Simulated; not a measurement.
CH4BClS (`SCBCl`), one more setting.

```yaml
crystal:
  periodic: [false, false, false]
  atoms:
    - {symbol: S, position_ang: [0.153113, 1.278833, -1.292031]}
    - {symbol: C, position_ang: [-0.375870, 0.072319, -0.052442]}
    - {symbol: B, position_ang: [0.841189, -0.669070, 0.577484]}
    - {symbol: Cl, position_ang: [0.545530, -1.878022, 1.801449]}
    - {symbol: H, position_ang: [-1.065997, 1.726730, -1.631954]}
    - {symbol: H, position_ang: [-1.044939, -0.675726, -0.492089]}
    - {symbol: H, position_ang: [-0.939008, 0.556795, 0.752910]}
    - {symbol: H, position_ang: [1.978080, -0.468858, 0.280775]}
basis:
  gaussian: {orbitals: 6-31G, fitting: {mean_field: cc-pVTZ-jkfit}, point_charges: [{charge: 2.00, position_ang: [6.259, -0.353, 0.060]}]}
total_charge: -1
magnetization: {spin_polarized: true, initial_magnetization: 1}
hamiltonian: {xc: {name: r2SCAN}, dispersion: d3bjatm}
scf: {lower_state_search: full}
output: {forces: true}
```

```sh
$ dft run in.yaml --threads 2 --pin off --events-out ev --progress --plain --max-ram 4352MiB
```

It prints (some lines left out):

```
Functional definition: r2SCAN
520 factors; integrals over basis functions are off by at most 2.4e-3 eV
mean field evaluation 1: about -25134.6085 eV, gradient 1.8e1 eV
mean field evaluation 2: about -25134.6113 eV, gradient 1.8e1 eV
mean field evaluation 4: about -25136.5527 eV, gradient 2.5e0 eV
mean field evaluation 8: about -25136.5922 eV, gradient 7.5e-2 eV
mean field evaluation 16: about -25136.5923 eV, gradient 6.0e-5 eV
mean field -25136.59226570 eV, -923.7527275702 hartree, gradient 6.0e-5 eV, S^2 0.757041; 2 other end points of the search recorded, 0 dependent functions left out
reference -25136.59227414 eV, -923.7527278803 hartree; 25, 24 occupied and 27, 28 virtual orbitals, 520 factors
Total energy: -25136.64165927 eV, -923.7545427504 hartree
Atom 0 at     0.153113     1.278833    -1.292031 Å, force     1.157567     0.690472    -0.774499 eV/Å
Atom 1 at    -0.375870     0.072319    -0.052442 Å, force    -0.648637    -1.227192     1.262525 eV/Å
Atom 2 at     0.841189    -0.669070     0.577484 Å, force     1.416331     1.913355    -1.977672 eV/Å
Atom 3 at     0.545530    -1.878022     1.801449 Å, force    -0.518685    -2.461084     2.488293 eV/Å
Atom 4 at    -1.065997     1.726730    -1.631954 Å, force    -0.773774     0.472053    -0.401061 eV/Å
Atom 5 at    -1.044939    -0.675726    -0.492089 Å, force    -0.333379     0.056417    -0.379583 eV/Å
Atom 6 at    -0.939008     0.556795     0.752910 Å, force    -0.306712     0.407401    -0.023698 eV/Å
Atom 7 at     1.978080    -0.468858     0.280775 Å, force     1.008344     0.177582    -0.259265 eV/Å
Dipole moment:    -1.050473     0.369147    -0.285355 e Å
```

Hardware: 2 threads of an Intel Xeon Platinum 8259CL on a shared host. Wall time 7 s, peak host memory 0.17 GiB.
